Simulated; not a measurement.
The numbers below are computed, except where a source is named.
Neutral holmium, 67 electrons, occupied as [Kr] 4d10 4f11 5s2 5p5.75 6s2 6p0.25 (fractional occupations, a model configuration).

Level of theory: scalar-relativistic Kohn-Sham, SCAN, spin-unpolarised, spherical densities, finite nucleus; meta-GGA in the generalised Kohn-Sham scheme; Fermi nuclear charge, rms radius 5.2022 fm (a radial shooting solver on a logarithmic mesh with Libxc functionals).

Energy parts (eV):
| part | energy |
|---|---|
| total | -343320.99 |
| kinetic | 371251.71 |
| electron-nucleus | -841205.40 |
| Hartree | 134014.80 |
| exchange-correlation | -7382.10 |

Orbitals (lengths in bohr, moments of r in powers of bohr; <r^-3> diverges for s and p1/2):
| orbital | occ. | eigenvalue (eV) | <r^2> | <r^-3> |
|---|---|---|---|---|
| 1s | 2 | -55568.31 | 0.0005883 | - |
| 2s | 2 | -9319.438 | 0.009162 | - |
| 2p | 6 | -8252.380 | 0.007441 | 13550 |
| 3s | 2 | -2092.798 | 0.06020 | - |
| 3p | 6 | -1764.410 | 0.06062 | 2907 |
| 3d | 10 | -1347.853 | 0.05077 | 386.2 |
| 4s | 2 | -418.9953 | 0.3036 | - |
| 4p | 6 | -310.4233 | 0.3440 | 649.0 |
| 4d | 10 | -163.4549 | 0.4136 | 72.62 |
| 4f | 11 | -4.6733 | 0.9866 | 9.766 |
| 5s | 2 | -52.6739 | 1.824 | - |
| 5p | 5.75 | -27.5813 | 2.620 | 81.02 |
| 6s | 2 | -4.4596 | 17.70 | - |
| 6p | 0.25 | -1.2941 | 34.02 | 4.829 |

The highest occupied level is 6p at -1.294 eV. Summed over all electrons, <r^2> = 81.33 bohr^2, which gives a Langevin (diamagnetic) susceptibility term of -64.4 x 10^-6 cm^3/mol. The electron density at the nucleus is 8.47e+05 e/bohr^3 (large components only).

Cost: the run behind this took 0.31 s of wall time on one thread (processor not recorded).
